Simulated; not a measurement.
Reaction: SF2 (fluoro thiohypofluorite, SMILES FSF) → F (doublet) + SF (SMILES F[S], doublet) (the F-S bond breaks)
Each species at its own B3LYP-D3(BJ)/def2-TZVP minimum.

Total energies in hartree. Radicals and triplets start from unrestricted determinants; spin-orbit coupling is neglected. Cores are frozen in correlated methods. No relativity.

| species | HF/cc-pV(T+d)Z | CCSD(T)/cc-pV(T+d)Z | HF/cc-pV(Q+d)Z | CCSD(T)/cc-pV(Q+d)Z | CCSDT(Q)/cc-pV(T+d)Z |
|---|---|---|---|---|---|
| 1: SF2 (fluoro thiohypofluorite, SMILES FSF) | -596.44189 | -597.15428 | -596.46575 | -597.24113 | -597.15618 |
| 2: F (doublet) | -99.40552 | -99.62036 | -99.41377 | -99.65026 | -99.62061 |
| 3: SF (SMILES F[S], doublet) | -496.96869 | -497.39800 | -496.98246 | -497.44845 | -497.39959 |

Q: Work out the bond dissociation energy (0 K, harmonic B3LYP-D3(BJ) zero-point energies) in kJ/mol: take Hartree-Fock from cc-pV(Q+d)Z, extrapolate the CCSD(T) correlation energy as X^-3 (X = 3, 4), and add CCSDT(Q) - CCSD(T) in cc-pV(T+d)Z. The further terms named in the bracket sum to -0.00259 hartree. 1 hartree = 2625.5 kJ/mol.

A: 
Species 1: correlation (64·(-0.77538) - 27·(-0.71239))/37 = -0.82135; step -0.00190; E1 = -596.46575 + (-0.82135) + (-0.00190) = -597.28900
Species 2: correlation (64·(-0.23649) - 27·(-0.21484))/37 = -0.25229; step -0.00025; E2 = -99.41377 + (-0.25229) + (-0.00025) = -99.66631
Species 3: correlation (64·(-0.46599) - 27·(-0.42931))/37 = -0.49276; step -0.00159; E3 = -496.98246 + (-0.49276) + (-0.00159) = -497.47681
-1·E1 +1·E2 +1·E3 -0.00259 = 0.14329 hartree = 376.2 kJ/mol.
